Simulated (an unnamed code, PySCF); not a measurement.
Energy difference 2 R1 + R2 + 3 R3 → 5 P1 + P2, each structure at its B3LYP-D3(BJ)/def2-TZVP stationary point, reached from a drawn start (curvature not checked).
P1: H2 (SMILES [H][H]), charge 0, multiplicity 1.
R1, H2O (SMILES O) (charge 0, multiplicity 1):
```xyz
3

O      0.0000     0.0000     0.3896
H      0.0000     0.7650    -0.1949
H      0.0000    -0.7650    -0.1949
```
R2: HF (SMILES F), charge 0, multiplicity 1.
R3: SiH4 (SMILES [SiH4]), charge 0, multiplicity 1.
P2: FH7O2Si3 (SMILES F[SiH](O[SiH3])O[SiH3]), charge 0, multiplicity 1.

P less R. No zero-point or thermal terms. One arrangement of each flexible species, with no search for the lowest.

Frozen-core correlation throughout.

Run with the unnamed code; PySCF for the D3/D4 terms. All values are computed, each at the level named.

PBE/def2-TZVPP gives -405.7 kJ/mol for the reaction energy.

Question: How do the other levels lie against it? Give each less PBE: PBE-D3(BJ)/def2-TZVPP, r2SCAN/def2-TZVPP, B3LYP/def2-TZVPP, wB97M-V/def2-TZVPP, B2PLYP/def2-TZVPP, MP2/cc-pV(Q+d)Z, CCSD(T)/cc-pV(T+d)Z.

Answer: PBE-D3(BJ)/def2-TZVPP -13.5; r2SCAN/def2-TZVPP -70.8; B3LYP/def2-TZVPP -36.0; wB97M-V/def2-TZVPP -61.1; B2PLYP/def2-TZVPP -58.5; MP2/cc-pV(Q+d)Z -100.5; CCSD(T)/cc-pV(T+d)Z -66.9 kJ/mol. 0 of 7 lie above PBE; the widest gap is to MP2/cc-pV(Q+d)Z.
